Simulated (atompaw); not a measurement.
# u(r) = r·R(r): atom against pseudo-atom (Cm)

Columns: radius, all-electron u(r) and pseudo u(r) of the 7s shell (level -5.71 eV) of curium in the configuration [Xe] 4f14 5d10 5f7 6s2 6p6 6d1 7s1 7p1; LDA (PW92), scalar-relativistic, PAW (atompaw) scheme, atompaw 4.2.0.5.

```csv
r (bohr),all-electron,pseudo
0.115,0.0850,-0.0826
0.231,-0.1315,-0.1616
0.346,0.0296,-0.2316
0.462,0.1799,-0.2900
0.577,0.1443,-0.3330
0.692,0.0051,-0.3587
0.808,-0.1421,-0.3659
0.923,-0.2437,-0.3541
1.038,-0.2881,-0.3241
1.154,-0.2809,-0.2768
1.269,-0.2350,-0.2155
1.385,-0.1631,-0.1422
1.500,-0.0778,-0.0616
1.615,0.0131,0.0232
1.731,0.1042,0.1094
1.846,0.1899,0.1920
1.962,0.2690,0.2696
2.077,0.3389,0.3390
2.192,0.3996,0.3996
2.308,0.4516,0.4516
2.423,0.4942,0.4942
2.538,0.5286,0.5286
2.654,0.5555,0.5555
2.769,0.5753,0.5753
2.885,0.5890,0.5890
3.000,0.5972,0.5972
```

Question: How many radial nodes do the two functions have?

Answer: The all-electron 7s function has n − l − 1 = 6 (the table is too coarse to show those close to the nucleus); the pseudo-wave has 1, since 1 lower shell of the same l stays in the valence.

Question: At about which radius was the pseudo-wave matched?

Answer: 2.30 bohr. The columns agree to 0.0005 from 2.08 bohr on; several derivatives are matched, so the curves merge somewhat inside the radius.

Question: Is the pseudo-wave norm-conserving?

Answer: No, it belongs to a PAW set: the norm inside the radius is not constrained, and the difference is carried by the augmentation charge.

The atompaw run behind this took 15 s of wall time on one thread (processor not recorded).
